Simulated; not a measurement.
Calculated with an electronic-structure code (gas phase, PBE0-D4/def2-TZVP geometries, no zero-point term in ΔE). CCSD(T)/CBS is the MP2 limit (def2-TZVPP, def2-QZVPP) plus CCSD(T) − MP2 in def2-TZVPP, frozen cores. This one scheme is used for every species. Functionals use def2-TZVPP. B3LYP here is the variant with VWN-RPA as its local correlation; programs differ in this. One conformer a species, not always the lowest.

Reaction (ligand exchange at the Si–C bond): `C[Si]N(C)C` + NH₃ → `CN(C)[Si]N` + CH₄

```json
{"level": "LDA (SPW92)", "ΔE (kJ/mol)": "-101.4", "difference from CCSD(T)/CBS": "-2.3"}
{"level": "r2SCAN-D4", "ΔE (kJ/mol)": "-103.9", "difference from CCSD(T)/CBS": "-4.8"}
{"level": "B97M-V", "ΔE (kJ/mol)": "-103.9", "difference from CCSD(T)/CBS": "-4.8"}
{"level": "B3LYP-D4", "ΔE (kJ/mol)": "-105.3", "difference from CCSD(T)/CBS": "-6.2"}
{"level": "ωB97X-V", "ΔE (kJ/mol)": "-103.3", "difference from CCSD(T)/CBS": "-4.2"}
{"level": "ωB97M-V", "ΔE (kJ/mol)": "-103.0", "difference from CCSD(T)/CBS": "-3.9"}
{"level": "PBE-QIDH", "ΔE (kJ/mol)": "-101.9", "difference from CCSD(T)/CBS": "-2.8"}
{"level": "BLYP", "ΔE (kJ/mol)": "-105.5", "difference from CCSD(T)/CBS": "-6.4"}
{"level": "CAM-B3LYP", "ΔE (kJ/mol)": "-109.4", "difference from CCSD(T)/CBS": "-10.3"}
{"level": "LC-ωPBE", "ΔE (kJ/mol)": "-103.5", "difference from CCSD(T)/CBS": "-4.4"}
{"level": "HF/def2-SVP", "ΔE (kJ/mol)": "-111.7", "difference from CCSD(T)/CBS": "-12.6"}
{"level": "CCSD/def2-SVP", "ΔE (kJ/mol)": "-102.4", "difference from CCSD(T)/CBS": "-3.3"}
{"level": "CCSD(T)/def2-SVP", "ΔE (kJ/mol)": "-101.2", "difference from CCSD(T)/CBS": "-2.1"}
{"level": "HF/def2-TZVPP", "ΔE (kJ/mol)": "-112.5", "difference from CCSD(T)/CBS": "-13.4"}
{"level": "SCS-MP2/def2-TZVPP", "ΔE (kJ/mol)": "-103.7", "difference from CCSD(T)/CBS": "-4.6"}
{"level": "CCSD(T)/def2-TZVPP", "ΔE (kJ/mol)": "-99.2", "difference from CCSD(T)/CBS": "-0.1"}
{"level": "CCSD(T)/CBS", "ΔE (kJ/mol)": "-99.1", "difference from CCSD(T)/CBS": "0"}
```

Largest T1 diagnostic among the species: 0.014.

In def2-TZVPP, CCSD(T) changes the Hartree–Fock value by +13.3 kJ/mol (the triples alone add +1.6 kJ/mol) and MP2 changes it by +9.8 kJ/mol. From BLYP to BHLYP (50 % exact exchange), in def2-TZVPP and without D4, ΔE moves by −4.5 kJ/mol.

CCSD(T)/CBS has its own doubt, a few kJ/mol and more with outer-core shells, so smaller differences from it don't rank the levels.

Wall-clock times of runs on species here (4 to 14 atoms): PBE0-D4/def2-TZVPP single point (4 runs), 0.25 to 4 s each on 2 to 4 threads; B3LYP-D4/def2-TZVPP single point (4 runs), 0.4 to 6 s each on 2 to 4 threads; wB97X-V/def2-TZVPP single point (4 runs), 0.75 to 10 s each on 2 to 4 threads; CCSD(T)/def2-QZVPP single point (2 runs), 4.8 to 10 s each on 2 threads; MP2/def2-QZVPP single point (2 runs), 33 to 35 s each on 4 threads; CCSD(T)/def2-TZVPP single point (4 runs), 0.55 s to 4.5 min each on 2 to 4 threads. They ran on various AMD EPYC and Arm Neoverse processors (where recorded). Some hosts were shared, and the program was a development build.
